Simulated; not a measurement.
Correlation energies from several functionals, in hartree. Species: As3+ [Ar] 3d10 4s2; Cn [Rn] 5f14 6d10 7s2; S9+ [He] 2s2 2p3; Np14+ [Xe] 4f14 5d10 6s1; F6+ [He] 2s1. Method: non-relativistic Kohn-Sham, LDA (Slater exchange, Perdew-Wang correlation), spin-polarised, spherical densities, point nucleus; computed with a radial shooting solver on a logarithmic mesh with Libxc functionals. Every spin shell is full or empty, so the densities are truly spherical. Functionals are evaluated on that one density, not self-consistently.

| functional | As3+ | Cn | S9+ | Np14+ | F6+ |
|---|---|---|---|---|---|
| PW92 | -2.8163 | -12.205 | -0.61013 | -8.9604 | -0.23322 |
| VWN5 | -2.8296 | -12.251 | -0.61333 | -8.9955 | -0.23428 |
| Wigner | -1.6101 | -6.0873 | -0.29084 | -4.3287 | -0.11537 |
| PBE | -1.4757 | -7.4196 | -0.21353 | -5.2023 | -0.057685 |
| LYP | -1.4967 | -6.2583 | -0.25522 | -4.5045 | -0.079092 |
| P86 | -1.6802 | -8.2934 | -0.26814 | -5.8651 | -0.075966 |
| AM05 | -2.5985 | -11.581 | -0.54670 | -8.4734 | -0.20419 |
| OP (B88) | -1.4461 | -6.1751 | -0.26034 | -4.4532 | -0.081314 |
| r2SCAN | -1.5001 | -7.4781 | -0.22062 | -5.2143 | -0.057826 |
| Tao-Mo | -1.4114 | -7.2912 | -0.18708 | -5.0982 | -0.040404 |

Timing: 5 timed runs behind this took 0.13 to 0.53 s of wall time each (median 0.26 s), on one thread (processor not recorded).
